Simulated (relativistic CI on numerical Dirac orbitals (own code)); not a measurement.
What each ingredient does to the levels of Ac40+

Base calculation: Dirac-Coulomb-Breit CI, KLI orbitals optimised for each configuration, model QED, unscaled Slater integrals.

CI space (outside the closed core [Ar] 3d10): 4s²4p⁶4d¹⁰4f³, 4s²4p⁶4d⁹4f⁴, 4s²4p⁶4d¹⁰4f²5s, 4s²4p⁵4d¹⁰4f⁴, 4s²4p⁶4d¹⁰4f²5p, 4s²4p⁶4d¹⁰4f5s², 4s4p⁶4d¹⁰4f⁴, 4s²4p⁶4d¹⁰4f5s5p, 4s²4p⁶4d¹⁰4f²5d, 4s²4p⁶4d⁹4f³5s, 4s²4p⁶4d⁹4f²5s², 4s²4p⁶4d¹⁰4f²6s, 4s4p⁶4d¹⁰4f²5s². Levels of other configurations are missing.

Variants: (1) only the first configuration; (2) one mean potential for all configurations. Shifts of the energy above 4s²4p⁶4d¹⁰4f³ ⁴I°9/2, in cm⁻¹, for the lowest level and the first level of each name with at least 55 % of one term (blank where a level changes its place among those of its configuration and J or its character, or is not in the variant):

```
                Level     Base   Δ(1)  Δ(2)
 4s²4p⁶4d¹⁰4f³ ⁴I°9/2        0      0     0
4s²4p⁶4d¹⁰4f³ ⁴I°11/2    81011   -282  -191
4s²4p⁶4d¹⁰4f³ ⁴I°13/2   125064    +18  -171
 4s²4p⁶4d¹⁰4f³ ⁴F°5/2   132872  +2096   -77
 4s²4p⁶4d¹⁰4f³ ⁴G°7/2   158642  +2354   -54
 4s²4p⁶4d¹⁰4f³ ⁴D°1/2   179483  +2650    +8
 4s²4p⁶4d¹⁰4f³ ²D°5/2   250954  +1886  -201
 4s²4p⁶4d¹⁰4f³ ⁴D°7/2   263262  +3836   -17
 4s²4p⁶4d¹⁰4f³ ²P°1/2   266934  +2244  -166
4s²4p⁶4d¹⁰4f³ ²I°13/2   273102  +1110  -161
4s²4p⁶4d¹⁰4f³ ²L°17/2   279566  +1625  -158
 4s²4p⁶4d¹⁰4f³ ²F°7/2   342435  +5095   -58
   4s²4p⁶4d⁹4f⁴ ⁶G3/2  2281602         -199
```

At this charge energies of transitions that change n are usually good to better than 1 %, and those within a shell (Δn = 0) to a few per cent. Terms inside the open d or f shell come out 10 to 20 % too wide with unscaled integrals.

Ionisation energy from the two ground configurations alone: base 1813.77 eV. The NIST ASD value (theoretical) is 1820 eV.

LS names give the leading component of a level, which can be under half, so a name can repeat, a term be missing and a line seem to break the LS rules.

Cost: 3 timed runs behind this needed 0.09 to 2.5 s of wall time each, on one thread (processor not recorded).
